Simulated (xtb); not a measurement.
Er (SMILES [Er]), triplet requested (GFN-xTB shapes and energies of metal compounds can be far from the true ones) (GFN-xTB holds the 4f electrons in the core, which leaves three valence electrons, so despite --uhf 2 the neutral atom ends as 6s² 5d¹ with one unpaired electron, and the state isn't the physical one); GFN2-xTB with ALPB(water) run with xtb.

This input sets the intended charge and runs without an error.

Input for xtb:
```
$ xtb mol.xyz --gfn 2 --chrg 0 --uhf 2 --alpb water --json

# file mol.xyz
1

Er     0.00000000     0.00000000     0.00000000
```

It converges to -0.83703 Eh.

Edit:
```diff
-$ xtb mol.xyz --gfn 2 --chrg 0 --uhf 2 --alpb water --json
+$ xtb mol.xyz --gfn 2 --chrg 0 --uhf 2 --alpb water --iterations 3 --json
```

Task: Predict the outcome of the edited job.

Result: --iterations 3 is too few SCF cycles. The run doesn't converge: `-1- scf: Self consistent charge iterator did not converge`.

Edit:
```diff
-$ xtb mol.xyz --gfn 2 --chrg 0 --uhf 2 --alpb water --json
+$ xtb mol.xyz --gfn 2 --uhf 2 --alpb water --json
+# file .CHRG
+1
+
```

Task: Predict the outcome of the edited job.

Result: A .CHRG file left from another job sets the charge, as no --chrg was typed. The run ends without an error, but with the wrong result: -0.32414 Eh against -0.83703 Eh for the correct input (321.8 kcal/mol).
